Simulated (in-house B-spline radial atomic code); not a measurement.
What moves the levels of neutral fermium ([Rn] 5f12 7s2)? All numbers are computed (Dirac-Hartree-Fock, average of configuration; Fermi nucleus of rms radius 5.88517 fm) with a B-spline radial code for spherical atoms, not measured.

Baseline run (computed): total energy -34863.6623 hartree, 1s1/2 at -5256.307 hartree, 7s1/2 at -5.5498 eV with <r> = 4.132 bohr.

Scaling the speed of light c (a factor of 100 is close to the non-relativistic limit):

| c/c0 | ΔE (hartree) | 7s1/2 level (eV) | 7s1/2 <r> (bohr) |
| --- | --- | --- | --- |
| 0.9 | -1314.2 | -6.09597 | 3.826 |
| 0.98 | -210.53 | -5.6281 | 4.083 |
| 1.02 | 191.44 | -5.48132 | 4.177 |
| 1.2 | 1356.2 | -5.11265 | 4.443 |
| 100 | 3582.5 | -4.57477 | 4.933 |

Changing the nucleus:

```tsv
nucleus	ΔE (eV)
Gaussian nucleus of rms radius 5.88517 fm	-11.9
uniform spherical nucleus of rms radius 5.88517 fm	2.34
Gaussian nucleus of rms radius 0.01 fm	-1140
Fermi nucleus of rms radius 5.7675 fm	-30.4
Fermi nucleus of rms radius 6.0029 fm	30.7
```

A larger nucleus binds the electrons less, roughly as the density at the nucleus times the change of the nuclear <r²>. At equal rms radius the shape enters only through higher moments. A radius of 0.01 fm is nearly a point.

**Question.** The nuclear charge is raised by 0.1. What does the Hellmann-Feynman theorem predict for the energy, and what is found?

**Answer.** dE/dZ ≈ -Σ<1/r>, which is -920.456 at the start and -922.23 at the end; their mean times 0.1 is -92.134 hartree, and the two runs differ by -92.105 hartree. The gap comes from the finite nucleus, inside which the potential is weaker than 1/r.

Cost: 12 timed runs behind this needed 1 to 4.9 s of wall time each (median 1.7 s), on one thread (processor not recorded).
